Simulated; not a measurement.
Tl, doublet (core potentials on Tl).

The program was given this input:
Input:
```yaml
crystal:
  periodic: [false, false, false]
  atoms:
    - {symbol: Tl, position_ang: [0.00000000, 0.00000000, 0.00000000]}
basis:
  gaussian:
    orbitals: def2-SV_P_.json
hamiltonian:
  xc: b3lyp
magnetization: {spin_polarized: true, initial_magnetization: 1}
```
The basis file holds def2-SV(P) in the JSON format of the Basis Set Exchange.

**Question.** Estimate the <S^2> that B3LYP/def2-SV(P) returns for this input.

**Answer.** 0.751

**Question.** Estimate the total energy that B3LYP/def2-SV(P) returns for this input.

**Answer.** -172.5629 Eh
